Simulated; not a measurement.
`C=C(Cl)OC` + `O[SiH]([SiH3])S` → `CO[SiH]([SiH3])S` + `C=C(O)Cl`  (substitution at a C–O bond)

Calculated with an electronic-structure code (gas phase, PBE0-D4/def2-TZVP geometries, no zero-point term in ΔE). CCSD(T)/CBS adds triple-zeta CCSD(T) − MP2 to the extrapolated MP2 energy (def2 sets, frozen cores). Functionals use def2-TZVPP. B3LYP here is the variant with VWN-RPA as its local correlation; programs differ in this. Each species was taken in one conformer, which may not be the lowest.

```json
{"level": "B3LYP-D4", "ΔE (kJ/mol)": "3.3"}
{"level": "HF/def2-TZVPP", "ΔE (kJ/mol)": "1.5"}
{"level": "CCSD(T)/def2-TZVPP", "ΔE (kJ/mol)": "4.0"}
{"level": "SCS-MP2/def2-QZVPP", "ΔE (kJ/mol)": "4.5"}
```

**Question.** What does CCSD(T)/CBS give? (Best estimate.)

**Answer.** Computed: +5.1 kJ/mol. The listed levels differ from it by -1.8, -3.6, -1.1, -0.6 kJ/mol.

Largest T1 diagnostic among the species: 0.012.

CCSD(T)/CBS has its own doubt, a few kJ/mol and more with outer-core shells, so smaller differences from it don't rank the levels.

Wall times of runs on species here (7 to 13 atoms): PBE0-D4/def2-TZVPP single point (4 runs), 1.4 to 14 s each; CCSD(T)/def2-TZVPP single point (4 runs), 20 s to 7.9 min each. They ran on 2 to 4 threads of various AMD EPYC, Arm Neoverse and Intel Xeon processors (where recorded). Some hosts were shared, and the program was a development build.
